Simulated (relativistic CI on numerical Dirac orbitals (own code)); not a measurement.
Line list: Forbidden lines, Fm⁷⁺

These numbers are calculated, not measured: Dirac-Coulomb-Breit CI, KLI orbitals optimised for each configuration, model QED, unscaled Slater integrals (own radial code, finite nucleus).

CI space (outside the closed core [Xe] 4f14 5d10 6p6): 5f⁷6s², 5f⁶6s²7s, 5f⁹, 5f⁸6s, 5f⁵6s²7s². Levels of other configurations are missing.

```csv
λ vac (Å),Lower,Upper,Type,A (s⁻¹),log gf
1820.1,5f⁷6s² ⁸S°7/2 [1],5f⁷6s² ⁶G°9/2 [19],M1,4.01e+00,-7.70
1903.9,5f⁷6s² ⁸S°7/2 [1],5f⁷6s² ⁶D°5/2 [16],M1,1.25e+02,-6.39
1949.8,5f⁷6s² ⁸S°7/2 [1],5f⁷6s² ⁶I°7/2 [14],M1,2.59e+01,-6.93
1962.0,5f⁷6s² ⁸S°7/2 [1],5f⁷6s² ⁴G°5/2 [13],M1,1.10e+01,-7.42
2101.4,5f⁷6s² ⁸S°7/2 [1],5f⁷6s² ⁶D°7/2 [12],M1,1.14e+02,-6.22
2276.3,5f⁷6s² ⁸S°7/2 [1],5f⁷6s² ⁶D°9/2 [11],M1,2.70e+01,-6.68
2689.1,5f⁷6s² ⁸S°7/2 [1],5f⁷6s² ⁶I°9/2 [5],M1,8.60e+00,-7.03
2835.2,5f⁷6s² ⁸S°7/2 [1],5f⁷6s² ⁶I°7/2 [4],M1,6.87e+01,-6.18
2964.2,5f⁷6s² ⁸S°7/2 [1],5f⁷6s² ⁶P°5/2 [3],M1,2.51e+02,-5.70
3547.8,5f⁷6s² ⁴D°7/2 [2],5f⁷6s² ⁶G°9/2 [19],M1,5.21e+00,-7.01
3737.5,5f⁷6s² ⁸S°7/2 [1],5f⁷6s² ⁴D°7/2 [2],M1,1.65e+02,-5.56
3881.0,5f⁷6s² ⁴D°7/2 [2],5f⁷6s² ⁶D°5/2 [16],M1,2.01e+01,-6.57
4076.5,5f⁷6s² ⁴D°7/2 [2],5f⁷6s² ⁶I°7/2 [14],M1,4.83e+01,-6.02
4130.0,5f⁷6s² ⁴D°7/2 [2],5f⁷6s² ⁴G°5/2 [13],M1,1.03e+02,-5.80
4460.6,5f⁷6s² ⁶P°5/2 [3],5f⁷6s² ⁶G°3/2 [21],M1,5.00e+01,-6.22
4564.4,5f⁷6s² ⁶I°9/2 [5],5f⁷6s² ⁴G°11/2 [23],M1,4.12e+01,-5.81
4800.6,5f⁷6s² ⁴D°7/2 [2],5f⁷6s² ⁶D°7/2 [12],M1,1.03e+01,-6.55
5083.4,5f⁷6s² ⁶I°7/2 [4],5f⁷6s² ⁶G°9/2 [19],M1,5.32e+00,-6.69
5115.7,5f⁷6s² ⁶P°5/2 [3],5f⁷6s² ⁶D°3/2 [17],M1,7.59e+01,-5.92
5323.0,5f⁷6s² ⁶P°5/2 [3],5f⁷6s² ⁶D°5/2 [16],M1,1.92e+01,-6.31
5482.1,5f⁷6s² ⁶P°3/2 [6],5f⁷6s² ⁶G°3/2 [21],M1,2.98e+01,-6.27
5684.8,5f⁷6s² ⁶I°11/2 [8],5f⁷6s² ⁴H°13/2 [22],M1,3.01e+01,-5.69
5802.9,5f⁷6s² ⁶P°5/2 [3],5f⁷6s² ⁴G°5/2 [13],M1,9.19e+01,-5.56
5822.2,5f⁷6s² ⁴D°7/2 [2],5f⁷6s² ⁶D°9/2 [11],M1,8.28e+00,-6.38
5824.5,5f⁷6s² ⁶I°13/2 [9],5f⁷6s² ⁶G°13/2 [24],M1,8.77e+00,-6.20
5983.4,5f⁷6s² ⁶D°9/2 [11],5f⁷6s² ⁴G°9/2 [25],M1,8.32e+01,-5.35
6155.9,5f⁷6s² ⁶I°13/2 [9],5f⁷6s² ⁴G°11/2 [23],M1,2.20e+01,-5.82
6243.7,5f⁷6s² ⁶I°7/2 [4],5f⁷6s² ⁶I°7/2 [14],M1,1.86e+02,-5.06
6451.9,5f⁷6s² ⁶I°17/2 [7],5f⁷6s² ⁴N°17/2 [20],M1,6.40e+01,-5.14
6506.1,5f⁷6s² ⁶P°3/2 [6],5f⁷6s² ⁶D°3/2 [17],M1,2.77e+01,-6.15
6547.6,5f⁷6s² ⁶I°15/2 [10],5f⁷6s² ⁴H°13/2 [22],M1,3.26e+01,-5.53
7044.5,5f⁷6s² ⁶P°3/2 [6],5f⁷6s² ⁶D°1/2 [15],M1,1.00e+02,-5.83
7092.1,5f⁷6s² ⁶I°9/2 [5],5f⁷6s² ⁶I°7/2 [14],M1,7.85e+00,-6.32
7220.1,5f⁷6s² ⁶P°5/2 [3],5f⁷6s² ⁶D°7/2 [12],M1,1.17e+01,-6.14
7283.6,5f⁷6s² ⁶I°11/2 [8],5f⁷6s² ⁶G°9/2 [19],M1,5.47e+00,-6.36
8007.8,5f⁷6s² ⁶I°11/2 [8],5f⁷6s² ⁶G°11/2 [18],M1,7.40e+00,-6.07
8348.0,5f⁷6s² ⁶I°15/2 [10],5f⁷6s² ⁴N°17/2 [20],M1,5.92e+00,-5.95
9587.2,5f⁷6s² ⁴D°7/2 [2],5f⁷6s² ⁶I°9/2 [5],M1,2.41e+01,-5.48
9615.3,5f⁷6s² ⁶I°9/2 [5],5f⁷6s² ⁶D°7/2 [12],M1,9.36e+00,-5.98
10236.6,5f⁷6s² ⁶D°9/2 [11],5f⁷6s² ⁶G°11/2 [18],M1,1.62e+01,-5.51
11545.7,5f⁷6s² ⁶I°7/2 [4],5f⁷6s² ⁶D°9/2 [11],M1,1.42e+01,-5.55
11744.7,5f⁷6s² ⁴D°7/2 [2],5f⁷6s² ⁶I°7/2 [4],M1,4.08e+01,-5.17
14326.0,5f⁷6s² ⁴D°7/2 [2],5f⁷6s² ⁶P°5/2 [3],M1,7.48e+00,-5.86
14825.4,5f⁷6s² ⁶I°9/2 [5],5f⁷6s² ⁶D°9/2 [11],M1,1.01e+01,-5.48
24836.8,5f⁷6s² ⁶I°9/2 [5],5f⁷6s² ⁶I°11/2 [8],M1,3.92e+00,-5.36
```

Terms are leading LS components. Brackets give the number of a level in order of energy, since labels repeat. The list gives strong lines, with weight on those to low levels, among the lowest 200 of 1875 levels, so that lines to higher ones, which can be the strongest, are missing. Levels whose partners in the same complex of configurations lie outside the list can be far off, and so can their lines. Rates are taken at the computed energies, electric ones in the length gauge.

At this charge configurations can still be misplaced by up to about 7 % of their energy. Terms inside the open d or f shell come out 10 to 20 % too wide with unscaled integrals. Levels and lines within the n = 5 or 6 shells can be off by up to 10 % or somewhat more, and those that change n by about 2 %, since core polarisation is missing.

LS names give the leading component of a level, which can be under half, so a name can repeat, a term be missing and a line seem to break the LS rules.

The calculation behind this took 1.6 s (wall time) on one thread (processor not recorded).
